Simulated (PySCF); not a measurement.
```xyz
28

O      1.1345     1.9602     1.1690
C      1.5640     0.9708     0.6103
C      0.6757    -0.0563    -0.0112
C     -0.6757     0.0560     0.0116
S     -1.5603     1.3710     0.7441
C     -3.0974     0.6317     0.2686
C     -4.3580     1.1603     0.5347
C     -5.4775     0.4556     0.0922
C     -5.3527    -0.7537    -0.6031
C     -4.0910    -1.2762    -0.8657
C     -2.9668    -0.5774    -0.4264
C     -1.5640    -0.9710    -0.6100
O     -1.1345    -1.9605    -1.1685
S      1.5603    -1.3712    -0.7439
C      3.0974    -0.6317    -0.2685
C      4.3580    -1.1602    -0.5349
C      5.4775    -0.4554    -0.0925
C      5.3527     0.7538     0.6028
C      4.0910     1.2762     0.8656
C      2.9668     0.5773     0.4265
H     -4.4702     2.1023     1.0758
H     -6.4727     0.8592     0.2944
H     -6.2475    -1.2828    -0.9370
H     -3.9540    -2.2164    -1.4049
H      4.4702    -2.1022    -1.0760
H      6.4727    -0.8590    -0.2948
H      6.2475     1.2830     0.9367
H      3.9540     2.2164     1.4050
```

Charge 0, multiplicity 1.

**Question.** Give the Mulliken and meta-Löwdin atomic charges from PBE-D3(BJ)/def2-SVP // PBE0-D3(BJ)/def2-SVP in PySCF.

**Answer.** 
| atom | Mulliken (e) | meta-Löwdin (e) |
|---|---|---|
| O1 | -0.14 | -0.37 |
| C2 | 0.10 | 0.30 |
| C3 | -0.14 | -0.11 |
| C4 | -0.14 | -0.11 |
| S5 | 0.18 | 0.24 |
| C6 | -0.04 | -0.07 |
| C7 | -0.02 | -0.12 |
| C8 | 0.03 | -0.08 |
| C9 | 0.02 | -0.11 |
| C10 | -0.01 | -0.08 |
| C11 | 0.02 | -0.05 |
| C12 | 0.10 | 0.30 |
| O13 | -0.14 | -0.37 |
| S14 | 0.18 | 0.24 |
| C15 | -0.04 | -0.07 |
| C16 | -0.02 | -0.12 |
| C17 | 0.03 | -0.08 |
| C18 | 0.02 | -0.11 |
| C19 | -0.01 | -0.08 |
| C20 | 0.02 | -0.05 |
| H21 | -0.01 | 0.11 |
| H22 | 0.01 | 0.11 |
| H23 | 0.00 | 0.11 |
| H24 | 0.00 | 0.12 |
| H25 | -0.01 | 0.11 |
| H26 | 0.01 | 0.11 |
| H27 | 0.00 | 0.11 |
| H28 | 0.00 | 0.12 |
